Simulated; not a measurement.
## Molecular dynamics of CH$_{5}$AlF$_{2}$S

The input (input.yaml):

```yaml
crystal:
  periodic: [false, false, false]
  atoms:
    - { symbol: Al, position_ang: [-0.0164, -1.0477, -0.6409] }
    - { symbol: S, position_ang: [2.2557, 0.2128, -0.2009] }
    - { symbol: F, position_ang: [-0.6289, -0.6261, -2.1061] }
    - { symbol: F, position_ang: [-0.1258, -2.5348, 0.038] }
    - { symbol: H, position_ang: [0.5578, 0.3726, 0.3784] }
    - { symbol: C, position_ang: [-0.7547, 0.5626, 0.8125] }
    - { symbol: H, position_ang: [1.9636, 1.0342, -1.2087] }
    - { symbol: H, position_ang: [-1.5881, -0.1414, 0.6468] }
    - { symbol: H, position_ang: [-0.6187, 0.6457, 1.8856] }
    - { symbol: H, position_ang: [-1.0445, 1.522, 0.3953] }
magnetization:
  spin_polarized: true
basis:
  gaussian: { orbitals: STO-3G }
hamiltonian:
  xc: cam_b3lyp
md:
  timestep: 0.5
  n_steps: 150
  ensemble: nve
  temperature: 100.0
  initial_velocities: maxwell_boltzmann
  seed: 126649
```

Launched with:

```bash
$ dft run input.yaml --threads 1 --pin off --max-ram 2048MiB --backend cpu --events-out ev --progress --plain --runs-dir out
```

It starts from a rough guess of a transition structure, not a stationary point.

Output, in part (one step line in 3, the closing report, with atoms numbered from 0):

```
md step     0: t =     0.00 fs  T =   100.0 K  F+E_penalty+E_count = -23689.48148973 eV  E_kin = 0.103408 eV  conserved = -23689.37808173 eV  (25 SCF iters)
md step     3: t =     1.50 fs  T =   138.6 K  F+E_penalty+E_count = -23689.52145077 eV  E_kin = 0.143342 eV  conserved = -23689.37810881 eV  (24 SCF iters)
md step     6: t =     3.00 fs  T =   220.5 K  F+E_penalty+E_count = -23689.60601297 eV  E_kin = 0.227975 eV  conserved = -23689.37803764 eV  (28 SCF iters)
md step     9: t =     4.50 fs  T =   348.9 K  F+E_penalty+E_count = -23689.73923027 eV  E_kin = 0.360820 eV  conserved = -23689.37840988 eV  (27 SCF iters)
md step    12: t =     6.00 fs  T =   482.9 K  F+E_penalty+E_count = -23689.87834478 eV  E_kin = 0.499382 eV  conserved = -23689.37896302 eV  (27 SCF iters)
md step    15: t =     7.50 fs  T =   569.6 K  F+E_penalty+E_count = -23689.96821057 eV  E_kin = 0.588978 eV  conserved = -23689.37923260 eV  (28 SCF iters)
md step    18: t =     9.00 fs  T =   639.0 K  F+E_penalty+E_count = -23690.03823410 eV  E_kin = 0.660811 eV  conserved = -23689.37742285 eV  (25 SCF iters)
md step    21: t =    10.50 fs  T =   891.0 K  F+E_penalty+E_count = -23690.29978374 eV  E_kin = 0.921327 eV  conserved = -23689.37845705 eV  (29 SCF iters)
md step    24: t =    12.00 fs  T =  1217.9 K  F+E_penalty+E_count = -23690.63962745 eV  E_kin = 1.259406 eV  conserved = -23689.38022151 eV  (27 SCF iters)
md step    27: t =    13.50 fs  T =  1396.1 K  F+E_penalty+E_count = -23690.82327154 eV  E_kin = 1.443714 eV  conserved = -23689.37955765 eV  (27 SCF iters)
md step    30: t =    15.00 fs  T =  1485.9 K  F+E_penalty+E_count = -23690.91467982 eV  E_kin = 1.536563 eV  conserved = -23689.37811674 eV  (27 SCF iters)
md step    33: t =    16.50 fs  T =  1667.8 K  F+E_penalty+E_count = -23691.10234274 eV  E_kin = 1.724664 eV  conserved = -23689.37767868 eV  (27 SCF iters)
md step    36: t =    18.00 fs  T =  1977.3 K  F+E_penalty+E_count = -23691.42519451 eV  E_kin = 2.044698 eV  conserved = -23689.38049696 eV  (27 SCF iters)
md step    39: t =    19.50 fs  T =  2120.9 K  F+E_penalty+E_count = -23691.57397310 eV  E_kin = 2.193146 eV  conserved = -23689.38082739 eV  (26 SCF iters)
md step    42: t =    21.00 fs  T =  2148.6 K  F+E_penalty+E_count = -23691.59932538 eV  E_kin = 2.221825 eV  conserved = -23689.37750079 eV  (26 SCF iters)
md step    45: t =    22.50 fs  T =  2323.1 K  F+E_penalty+E_count = -23691.78420297 eV  E_kin = 2.402238 eV  conserved = -23689.38196527 eV  (26 SCF iters)
md step    48: t =    24.00 fs  T =  2245.4 K  F+E_penalty+E_count = -23691.70253867 eV  E_kin = 2.321967 eV  conserved = -23689.38057217 eV  (26 SCF iters)
md step    51: t =    25.50 fs  T =  2012.7 K  F+E_penalty+E_count = -23691.45918204 eV  E_kin = 2.081298 eV  conserved = -23689.37788375 eV  (26 SCF iters)
md step    54: t =    27.00 fs  T =  1936.6 K  F+E_penalty+E_count = -23691.38139778 eV  E_kin = 2.002623 eV  conserved = -23689.37877459 eV  (26 SCF iters)
md step    57: t =    28.50 fs  T =  1910.3 K  F+E_penalty+E_count = -23691.35739809 eV  E_kin = 1.975434 eV  conserved = -23689.38196430 eV  (26 SCF iters)
md step    60: t =    30.00 fs  T =  1679.8 K  F+E_penalty+E_count = -23691.11469169 eV  E_kin = 1.737050 eV  conserved = -23689.37764202 eV  (26 SCF iters)
md step    63: t =    31.50 fs  T =  1648.0 K  F+E_penalty+E_count = -23691.08348937 eV  E_kin = 1.704209 eV  conserved = -23689.37928050 eV  (24 SCF iters)
md step    66: t =    33.00 fs  T =  1714.7 K  F+E_penalty+E_count = -23691.15379207 eV  E_kin = 1.773127 eV  conserved = -23689.38066487 eV  (25 SCF iters)
md step    69: t =    34.50 fs  T =  1668.4 K  F+E_penalty+E_count = -23691.10383284 eV  E_kin = 1.725231 eV  conserved = -23689.37860196 eV  (27 SCF iters)
md step    72: t =    36.00 fs  T =  1711.9 K  F+E_penalty+E_count = -23691.14850222 eV  E_kin = 1.770271 eV  conserved = -23689.37823143 eV  (26 SCF iters)
md step    75: t =    37.50 fs  T =  1881.2 K  F+E_penalty+E_count = -23691.32584458 eV  E_kin = 1.945326 eV  conserved = -23689.38051900 eV  (26 SCF iters)
md step    78: t =    39.00 fs  T =  1947.6 K  F+E_penalty+E_count = -23691.39369233 eV  E_kin = 2.013977 eV  conserved = -23689.37971523 eV  (25 SCF iters)
md step    81: t =    40.50 fs  T =  2017.4 K  F+E_penalty+E_count = -23691.46492475 eV  E_kin = 2.086141 eV  conserved = -23689.37878346 eV  (25 SCF iters)
md step    84: t =    42.00 fs  T =  2179.6 K  F+E_penalty+E_count = -23691.63444313 eV  E_kin = 2.253845 eV  conserved = -23689.38059840 eV  (24 SCF iters)
md step    87: t =    43.50 fs  T =  2252.0 K  F+E_penalty+E_count = -23691.70814988 eV  E_kin = 2.328793 eV  conserved = -23689.37935709 eV  (25 SCF iters)
md step    90: t =    45.00 fs  T =  2326.3 K  F+E_penalty+E_count = -23691.78486760 eV  E_kin = 2.405621 eV  conserved = -23689.37924676 eV  (26 SCF iters)
md step    93: t =    46.50 fs  T =  2411.4 K  F+E_penalty+E_count = -23691.87373636 eV  E_kin = 2.493532 eV  conserved = -23689.38020426 eV  (24 SCF iters)
md step    96: t =    48.00 fs  T =  2391.8 K  F+E_penalty+E_count = -23691.85358543 eV  E_kin = 2.473276 eV  conserved = -23689.38030966 eV  (27 SCF iters)
md step    99: t =    49.50 fs  T =  2282.8 K  F+E_penalty+E_count = -23691.74002203 eV  E_kin = 2.360641 eV  conserved = -23689.37938116 eV  (28 SCF iters)
md step   102: t =    51.00 fs  T =  2150.9 K  F+E_penalty+E_count = -23691.60513164 eV  E_kin = 2.224246 eV  conserved = -23689.38088604 eV  (29 SCF iters)
md step   105: t =    52.50 fs  T =  1891.1 K  F+E_penalty+E_count = -23691.33456704 eV  E_kin = 1.955592 eV  conserved = -23689.37897530 eV  (29 SCF iters)
md step   108: t =    54.00 fs  T =  1675.7 K  F+E_penalty+E_count = -23691.11164976 eV  E_kin = 1.732766 eV  conserved = -23689.37888386 eV  (29 SCF iters)
md step   111: t =    55.50 fs  T =  1521.6 K  F+E_penalty+E_count = -23690.95322115 eV  E_kin = 1.573469 eV  conserved = -23689.37975185 eV  (26 SCF iters)
md step   114: t =    57.00 fs  T =  1333.6 K  F+E_penalty+E_count = -23690.75790914 eV  E_kin = 1.379050 eV  conserved = -23689.37885895 eV  (29 SCF iters)
md step   117: t =    58.50 fs  T =  1220.0 K  F+E_penalty+E_count = -23690.63962351 eV  E_kin = 1.261543 eV  conserved = -23689.37808014 eV  (30 SCF iters)
md step   120: t =    60.00 fs  T =  1236.8 K  F+E_penalty+E_count = -23690.65965950 eV  E_kin = 1.278997 eV  conserved = -23689.38066203 eV  (30 SCF iters)
md step   123: t =    61.50 fs  T =  1161.9 K  F+E_penalty+E_count = -23690.58048926 eV  E_kin = 1.201522 eV  conserved = -23689.37896718 eV  (30 SCF iters)
md step   126: t =    63.00 fs  T =  1162.5 K  F+E_penalty+E_count = -23690.57982561 eV  E_kin = 1.202141 eV  conserved = -23689.37768482 eV  (30 SCF iters)
md step   129: t =    64.50 fs  T =  1348.6 K  F+E_penalty+E_count = -23690.77513367 eV  E_kin = 1.394567 eV  conserved = -23689.38056701 eV  (27 SCF iters)
md step   132: t =    66.00 fs  T =  1437.9 K  F+E_penalty+E_count = -23690.86604754 eV  E_kin = 1.486865 eV  conserved = -23689.37918209 eV  (29 SCF iters)
md step   135: t =    67.50 fs  T =  1549.5 K  F+E_penalty+E_count = -23690.97992806 eV  E_kin = 1.602328 eV  conserved = -23689.37759982 eV  (29 SCF iters)
md step   138: t =    69.00 fs  T =  1829.6 K  F+E_penalty+E_count = -23691.27279090 eV  E_kin = 1.891955 eV  conserved = -23689.38083624 eV  (29 SCF iters)
md step   141: t =    70.50 fs  T =  1949.3 K  F+E_penalty+E_count = -23691.39687030 eV  E_kin = 2.015718 eV  conserved = -23689.38115258 eV  (29 SCF iters)
md step   144: t =    72.00 fs  T =  1904.3 K  F+E_penalty+E_count = -23691.34647082 eV  E_kin = 1.969250 eV  conserved = -23689.37722131 eV  (27 SCF iters)
md step   147: t =    73.50 fs  T =  2072.1 K  F+E_penalty+E_count = -23691.52328898 eV  E_kin = 2.142702 eV  conserved = -23689.38058672 eV  (27 SCF iters)
md step   150: t =    75.00 fs  T =  2145.9 K  F+E_penalty+E_count = -23691.60002326 eV  E_kin = 2.219023 eV  conserved = -23689.38100000 eV  (24 SCF iters)
Total energy: -23691.60012621 eV, -870.6502458947 hartree
Atom 0 at     0.464043    -1.338431    -1.114330 Å, force     3.621718     3.104606     1.591101 eV/Å
Atom 1 at     2.184634    -0.070356    -0.290555 Å, force    -2.173607    -1.838090    -1.341562 eV/Å
Atom 2 at    -0.655461    -0.726307    -2.062193 Å, force    -0.885228     0.323403    -1.117089 eV/Å
Atom 3 at     0.097025    -2.464670    -0.081233 Å, force    -0.703509    -1.983268     1.035746 eV/Å
Atom 4 at    -1.182713     2.390513     2.563020 Å, force     0.146573     0.211867     0.016553 eV/Å
Atom 5 at    -1.628239     1.668138     1.877089 Å, force    -0.313027    -0.410289     0.030858 eV/Å
Atom 6 at     1.944208     0.855082    -1.232359 Å, force     0.133907     0.396656    -0.165001 eV/Å
Atom 7 at    -0.951848     0.753407     1.870905 Å, force    -1.264957     1.226502    -0.392248 eV/Å
Atom 8 at    -2.651070     1.453854     2.266069 Å, force     0.853709    -0.344199    -0.198617 eV/Å
Atom 9 at    -1.778715     2.161946     0.888225 Å, force     0.584421    -0.687189     0.540260 eV/Å
Dipole moment:    -0.129676    -0.168963    -0.378964 e Å
```

The run went to its last step. The conserved energy stayed within 0.4 meV per atom of its start (net change -0.29 meV per atom), so the integration is sound. The system heated up, since it started high on the potential surface and ran downhill. A run of 0.075 ps of so small a system gives no equilibrium averages. The orbitals stay closed-shell, which can raise the energy where a bond breaks towards radicals; this wasn't checked here. Limits of this set-up: minimal basis.

The step under study would form Al1–C6, S2–H5 and break Al1–S2, H5–C6. These pairs go: Al1–C6 2.29 → 4.73 Å, S2–H5 1.80 → 5.05 Å, Al1–S2 2.64 → 2.29 Å, H5–C6 1.40 → 1.09 Å. In the last frame they stand as before the step (other bonds may differ from the relaxed reactants and products). Also parted: Al1–H5 1.84 → 5.49 Å. It ends as AlF2HS + CH4. Pairs count as bonded within 1.25 times the sum of covalent radii (0.12 Å more for H–H).

Last frame:

```xyz
10
Properties=species:S:1:pos:R:3
Al 0.464 -1.338 -1.114
S 2.185 -0.070 -0.291
F -0.655 -0.726 -2.062
F 0.097 -2.465 -0.081
H -1.183 2.390 2.563
C -1.628 1.668 1.877
H 1.944 0.855 -1.232
H -0.952 0.753 1.871
H -2.651 1.454 2.266
H -1.779 2.162 0.888
```

Run time: 9.2 min on 1 thread of Arm Neoverse V1, on a shared host, peak memory 0.16 GiB.
